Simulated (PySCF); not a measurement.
CH9NO2Si2, SMILES O[SiH](CN[SiH3])O.

The structure is a stationary point at B3LYP-D3(BJ)/def2-SVP. This is a generated structure with no PubChem entry under its InChIKey; it may be hypothetical. Other conformers were not sampled.

Two levels are set side by side: TDA-PBE/def2-SVPD (PySCF) and TDA-LC-ωPBE/def2-SVPD (PySCF). Vertical, same geometry. The lowest singlet is HOMO→LUMO 99 % with PBE and HOMO→LUMO 63 %, HOMO→LUMO+1 22 % with the other functional; states are paired by order. Differences are taken from unrounded values.

| quantity | TDA-LC-ωPBE |
|---|---|
| lowest singlet excitation (eV) | 6.46 |
| lowest triplet excitation (TDA) (eV) | 6.07 |

What does TDA-PBE give, and how far is it from TDA-LC-ωPBE? (An estimate is asked for; the answer gives what the named calculation found.)


```json
[
 {"quantity": "lowest singlet excitation (eV)", "TDA-PBE": "5.05", "TDA-PBE minus TDA-LC-ωPBE": "-1.41"},
 {"quantity": "lowest triplet excitation (TDA) (eV)", "TDA-PBE": "4.80", "TDA-PBE minus TDA-LC-ωPBE": "-1.27"}
]
```

Functionals without exact exchange tend to place singlet excitations lower, as here. Differences between two approximate levels are no errors against the true value.

Rough cost on one machine, each run with all the roots and properties that it gave: TDA-LC-ωPBE against TDA-PBE about 4 times.
